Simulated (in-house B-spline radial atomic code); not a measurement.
Inner levels of fermium as electrons are removed. A shift is the extra binding of the orbital against the neutral atom ([Rn] 5f5/2(6) 5f7/2(6) 7s2). The density at the nucleus is averaged over the nuclear charge. Computed with a B-spline radial code for spherical atoms: Dirac-Hartree-Fock, jj configuration that fills j = l - 1/2 first, finite nuclei.

A number in brackets counts the electrons of a j subshell.

| ion | configuration | shift of 3p3/2 (eV) | shift of 2p1/2 (eV) | shift of 4p3/2 (eV) | radius of 3p3/2 (bohr) | radius of 2p1/2 (bohr) | radius of 4p3/2 (bohr) | Σ<r²> (bohr²) | change of density at nucleus (bohr⁻³) |
| --- | --- | --- | --- | --- | --- | --- | --- | --- | --- |
| Fm31+ | [Xe] 4f14 5d3/2(1) | 908.8 | 925.48 | 876.39 | 0.14089 | 0.039561 | 0.31059 | 7.0958 | 1471.6 |
| Fm32+ | [Xe] 4f14 | 956.03 | 975.07 | 920.55 | 0.14086 | 0.03956 | 0.31031 | 6.6113 | 2235.4 |
| Fm33+ | [Kr] 4d10 4f14 5s2 5p1/2(2) 5p3/2(3) | 1004.36 | 1027.13 | 965.46 | 0.14085 | 0.039558 | 0.31043 | 6.1684 | 3173.5 |
| Fm34+ | [Kr] 4d10 4f14 5s2 5p1/2(2) 5p3/2(2) | 1053.24 | 1079.86 | 1010.8 | 0.14084 | 0.039556 | 0.31017 | 5.7351 | 4131 |
| Fm35+ | [Kr] 4d10 4f14 5s2 5p1/2(2) 5p3/2(1) | 1102.65 | 1133.25 | 1056.57 | 0.14083 | 0.039554 | 0.30992 | 5.3111 | 5108.1 |
| Fm36+ | [Kr] 4d10 4f14 5s2 5p1/2(2) | ? | ? | ? | ? | ? | ? | ? | ? |
| Fm37+ | [Kr] 4d10 4f14 5s2 5p1/2(1) | 1207.41 | 1245.77 | 1153.4 | 0.14078 | 0.039551 | 0.3092 | 4.5508 | 4522.4 |
| Fm38+ | [Kr] 4d10 4f14 5s2 | 1262.82 | 1304.94 | 1204.51 | 0.14074 | 0.03955 | 0.30875 | 4.2129 | 2883 |
| Fm39+ | [Kr] 4d10 4f14 5s1 | ? | ? | ? | ? | ? | ? | ? | ? |
| Fm40+ | [Kr] 4d10 4f14 | ? | ? | ? | ? | ? | ? | ? | ? |
| Fm41+ | [Kr] 4d10 4f5/2(6) 4f7/2(7) | 1460.87 | 1511.87 | 1379.07 | 0.14061 | 0.039546 | 0.30637 | 3.4317 | -30369.4 |
| Fm42+ | [Kr] 4d10 4f5/2(6) 4f7/2(6) | 1547.67 | 1599.24 | 1450.94 | 0.14054 | 0.039548 | 0.30505 | 3.2955 | -29372.1 |
| Fm43+ | [Kr] 4d10 4f5/2(6) 4f7/2(5) | 1635.78 | 1688.06 | 1523.63 | 0.14046 | 0.039549 | 0.30373 | 3.1636 | -28340.1 |
| Fm44+ | [Kr] 4d10 4f5/2(6) 4f7/2(4) | 1725.18 | 1778.32 | 1597.12 | 0.14038 | 0.039551 | 0.30242 | 3.0359 | -27273.3 |
| Fm45+ | [Kr] 4d10 4f5/2(6) 4f7/2(3) | 1815.87 | 1870.02 | 1671.42 | 0.14029 | 0.039552 | 0.3011 | 2.9122 | -26171.6 |
| Fm46+ | [Kr] 4d10 4f5/2(6) 4f7/2(2) | 1907.83 | 1963.17 | 1746.5 | 0.1402 | 0.039554 | 0.29978 | 2.7923 | -25035.3 |
| Fm47+ | [Kr] 4d10 4f5/2(6) 4f7/2(1) | 2001.06 | 2057.75 | 1822.37 | 0.14011 | 0.039556 | 0.29845 | 2.6761 | -23864.2 |
| Fm48+ | [Kr] 4d10 4f5/2(6) | 2095.55 | 2153.76 | 1899.02 | 0.14001 | 0.039557 | 0.29714 | 2.5633 | -22658.1 |
| Fm49+ | [Kr] 4d10 4f5/2(5) | 2193.59 | 2252.77 | 1977.88 | 0.13992 | 0.039559 | 0.29576 | 2.4558 | -21353.5 |
| Fm50+ | [Kr] 4d10 4f5/2(4) | 2292.92 | 2353.24 | 2057.52 | 0.13982 | 0.03956 | 0.29438 | 2.3515 | -20012.9 |
| Fm51+ | [Kr] 4d10 4f5/2(3) | 2393.53 | 2455.16 | 2137.92 | 0.13972 | 0.039561 | 0.29301 | 2.2501 | -18636.1 |
| Fm52+ | [Kr] 4d10 4f5/2(2) | 2495.42 | 2558.54 | 2219.09 | 0.13961 | 0.039563 | 0.29164 | 2.1516 | -17223.1 |
| Fm53+ | [Kr] 4d10 4f5/2(1) | 2598.57 | 2663.38 | 2301.01 | 0.1395 | 0.039564 | 0.29027 | 2.0559 | -15773.9 |

Task: Fill in the row of Fm36+.

Result: shift of 3p3/2 (eV): 1152.59; shift of 2p1/2 (eV): 1187.3; shift of 4p3/2 (eV): 1102.75; radius of 3p3/2 (bohr): 0.14081; radius of 2p1/2 (bohr): 0.039552; radius of 4p3/2 (bohr): 0.30965; Σ<r²> (bohr²): 4.8959; change of density at nucleus (bohr⁻³): 6104.5.

Task: Fill in the row of Fm39+.

Result: shift of 3p3/2 (eV): 1318.84; shift of 2p1/2 (eV): 1365.12; shift of 4p3/2 (eV): 1256.06; radius of 3p3/2 (bohr): 0.14071; radius of 2p1/2 (bohr): 0.039547; radius of 4p3/2 (bohr): 0.30821; Σ<r²> (bohr²): 3.8897; change of density at nucleus (bohr⁻³): -14000.

Task: Fill in the row of Fm40+.

Result: shift of 3p3/2 (eV): 1375.38; shift of 2p1/2 (eV): 1425.95; shift of 4p3/2 (eV): 1308.01; radius of 3p3/2 (bohr): 0.14068; radius of 2p1/2 (bohr): 0.039545; radius of 4p3/2 (bohr): 0.30768; Σ<r²> (bohr²): 3.5725; change of density at nucleus (bohr⁻³): -31332.2.

Run times: 24 timed runs behind this needed 0.44 to 2.4 s of wall time each (median 0.8 s), on one thread (processor not recorded).
